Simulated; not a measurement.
An input meant for LaBr₃ (charge 0, singlet; atoms displaced at random, 0.08 Å in each coordinate).

```yaml
crystal:
  periodic: [false, false, false]
  atoms:
    - {symbol: La, position_ang: [0.183351, 0.072065, 0.464100]}
    - {symbol: Br, position_ang: [5.191152, -0.203140, -0.030712]}
    - {symbol: Br, position_ang: [-2.522953, 4.619596, 0.039618]}
    - {symbol: Br, position_ang: [-2.586664, -4.308903, -0.240199]}
basis:
  gaussian: {orbitals: def2-mTZVP}
hamiltonian: {xc: {name: r2SCAN0}}
```

```sh
$ dft run in.yaml --threads 4 --pin off --events-out ev --progress --plain --max-ram 3916MiB
```

Shortened log:

```
Functional definition: r2SCAN0
1344 factors; integrals over basis functions are off by at most 1.4e-4 eV
mean field evaluation 1: about -210980.9199 eV, gradient 3.4e1 eV
mean field evaluation 2: about -210118.9535 eV, gradient 3.4e2 eV
mean field evaluation 4: about -210485.9225 eV, gradient 2.5e2 eV
mean field evaluation 8: about -210990.8883 eV, gradient 6.3e-1 eV
mean field evaluation 16: about -210990.9416 eV, gradient 8.2e-2 eV
mean field evaluation 32: about -210982.2108 eV, gradient 3.1e1 eV
mean field evaluation 64: about -210990.9384 eV, gradient 3.1e-1 eV
mean field evaluation 96: about -210990.4688 eV, gradient 8.6e0 eV
mean field evaluation 128: about -210990.9331 eV, gradient 8.2e-1 eV
mean field evaluation 160: about -210990.3168 eV, gradient 7.0e0 eV
mean field evaluation 192: about -210990.8615 eV, gradient 5.1e-1 eV
mean field evaluation 224: about -210990.9393 eV, gradient 1.4e-1 eV
mean field -210990.94194394 eV, -7753.7741016427 hartree, gradient 8.3e-6 eV, S^2 0.000000; 10 other end points of the search recorded, 0 dependent functions left out
reference -210990.94195796 eV, -7753.7741021579 hartree; 58, 58 occupied and 83, 83 virtual orbitals, 1344 factors
Total energy: -210990.94195796 eV, -7753.7741021579 hartree
```

In this input the coordinates are in bohr but typed as ångström. The run converged. The result belongs to that input, not to the species as meant.

In the def2 sets La takes a core potential; there is no spin–orbit coupling.

The run behind this (4 atoms in its input) took 74 s of wall time on 4 threads of Arm Neoverse V1. The host was shared, and the program was a development build.
